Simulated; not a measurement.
A barrier at the coupled-cluster level

Start structure (CH₅ClOSi, closed shell), relaxed at PBE0-D4/def2-TZVP:

```xyz
9
angstrom
Si -1.0084 -0.8173 0.2127
Cl 0.2094 -2.3846 0.7539
O -0.2694 0.6092 0.4624
C 0.9127 1.0201 -0.1929
H 1.7721 0.4387 0.1533
H -2.2059 -0.8325 1.0723
H -1.3168 -1.0171 -1.2237
H 0.8266 0.9117 -1.2798
H 1.0796 2.0719 0.0416
```

The step: CH₅ClOSi ([CH3][O][SiH2][Cl]) → CH₄OSi ([CH2]1[O][SiH2]1) + HCl; bonds formed: Si1–C4, Cl2–H5; bonds broken: Si1–Cl2, C4–H5. Basis: def2-TZVPP and def2-QZVPP; cores frozen in the correlated methods. Extrapolation: Hartree–Fock as exp(−7.88 √X), correlation as X^−2.97. Energies below are by CCSD(T) at an estimated basis limit (MP2 extrapolated from triple and quadruple zeta, plus CCSD(T) − MP2 in triple zeta).

(1) What are the electronic barrier and the energy of the step, from the start structure to the end structure? (An estimate is asked for; the value comes from the calculation.)

The T1 diagnostic stays at or below 0.013.

## Answers

(1) Computed: Barrier 3.560 eV; step energy 2.981 eV (uphill); reverse barrier, their difference, 0.579 eV. Barrier and step energy count from the start structure, the reverse barrier from the end structure.

The saddle point: One imaginary mode of 917i cm⁻¹.
```json
{"pair": "Si1–C4", "start (Å)": "2.69", "saddle (Å)": "1.90", "end (Å)": "1.82"}
{"pair": "Cl2–H5", "start (Å)": "3.28", "saddle (Å)": "1.54", "end (Å)": "1.29"}
{"pair": "Si1–Cl2", "start (Å)": "2.06", "saddle (Å)": "2.67", "end (Å)": "3.78"}
{"pair": "C4–H5", "start (Å)": "1.09", "saddle (Å)": "1.57", "end (Å)": "2.27"}
```

Zero-point energy (harmonic, PBE0-D4): ZPE is 1.676 eV at the start and 1.484 eV at the saddle, so the barrier goes from 3.560 to 3.368 eV.

First-order rate constant out of the start structure at 698 K by transition-state theory, with harmonic vibrational free energies alone and no tunnelling: ΔA‡ = 3.484 eV, so k = (kB T/h) exp(−ΔA‡/kB T) ≈ 10^-12 s⁻¹ (an order of magnitude at best: rotation, the number of equivalent paths and anharmonicity are left out).

Labels in which every atom is bracketed show which atoms are joined, not bond orders.

For scale, one of the runs: CCSD(T)/def2-TZVPP, 216 basis functions, launched by `dft run in.yaml --threads 4 --pin off --events-out ev --progress --plain --max-ram 9574MiB`. The run took 52 s on 4 CPU threads of an Arm Neoverse V2 (shared host), with 3.1 GiB of host memory at its peak.
